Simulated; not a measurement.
System: C₃H₉ClOSi, net charge 0, singlet state. SMILES: C(CO[SiH2]Cl)C

Atoms: C1, C2, C3, O4, Si5, Cl6, H7, H8, H9, H10, H11, H12, H13, H14, H15. Bonds: C1-C2, C1-H7, C1-H8, C1-H9, C2-C3, C2-H10, C2-H11, C3-O4, C3-H12, C3-H13, O4-Si5, Si5-Cl6, Si5-H14, Si5-H15.

Optimised bond lengths (Å) and angles (degrees) at several levels: PBE/def2-TZVP with the program; r2SCAN/def2-TZVP with the program; PBE0/def2-TZVP with the program.

```csv
coordinate,PBE/def2-TZVP,r2SCAN/def2-TZVP,PBE0/def2-TZVP
C1-C2,(withheld),1.524,1.519
C1-H7,(withheld),1.091,1.091
C1-H8,(withheld),1.094,1.094
C1-H9,(withheld),1.094,1.093
C2-C3,(withheld),1.513,1.511
C3-O4,(withheld),1.432,1.419
C3-H12,(withheld),1.100,1.099
C3-H13,(withheld),1.097,1.097
C2-C1-H7,(withheld),111.1,111.1
C2-C1-H8,(withheld),111.3,111.4
```

Q: What belongs in the gaps?

A: 
- C1-C2, PBE/def2-TZVP: 1.529
- C1-H7, PBE/def2-TZVP: 1.099
- C1-H8, PBE/def2-TZVP: 1.101
- C1-H9, PBE/def2-TZVP: 1.101
- C2-C3, PBE/def2-TZVP: 1.520
- C3-O4, PBE/def2-TZVP: 1.438
- C3-H12, PBE/def2-TZVP: 1.107
- C3-H13, PBE/def2-TZVP: 1.104
- C2-C1-H7, PBE/def2-TZVP: 111.0
- C2-C1-H8, PBE/def2-TZVP: 111.5
